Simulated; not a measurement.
Results of a calculation; reference values are marked as such.
Coulomb parameter of the 6d shell of the bohrium ion Bh+ in the model configuration [Rn] 5f14 6d5 7s1, as a second difference U = [E(n + 0.5) + E(n - 0.5) - 2 E(n)] / (0.5)^2 with all orbitals relaxed. "Bare": the charge of the atom changes with n. "Screened": the 7s shell takes up the change at fixed total charge, which measures U(6d,6d) + U(7s,7s) - 2 U(6d,7s). Code: a radial shooting solver on a logarithmic mesh with Libxc functionals. Model: scalar-relativistic Kohn-Sham, PBEsol, spin-unpolarised, spherical densities, finite nucleus; Fermi nuclear charge, rms radius 5.97 fm (estimated from 0.836 A^(1/3) + 0.57 fm).

start: configuration [Rn] 5f14 6d5 7s1; E - E(n) (eV) 0.000
bare +0.5: configuration [Rn] 5f14 6d5.5 7s1; E - E(n) (eV) -4.920
bare -0.5: configuration [Rn] 5f14 6d4.5 7s1; E - E(n) (eV) 7.170
screened +0.5: configuration [Rn] 5f14 6d5.5 7s0.5; E - E(n) (eV) 1.202
screened -0.5: configuration [Rn] 5f14 6d4.5 7s1.5; E - E(n) (eV) -1.114

U(bare) = 9.000 eV, U(screened by 7s) = 0.352 eV, against the Slater integral F0(6d,6d) = 11.804 eV with frozen orbitals.

Timing: 5 timed runs behind this needed 0.2 to 0.22 s of wall time each (median 0.2 s), on one thread (processor not recorded).
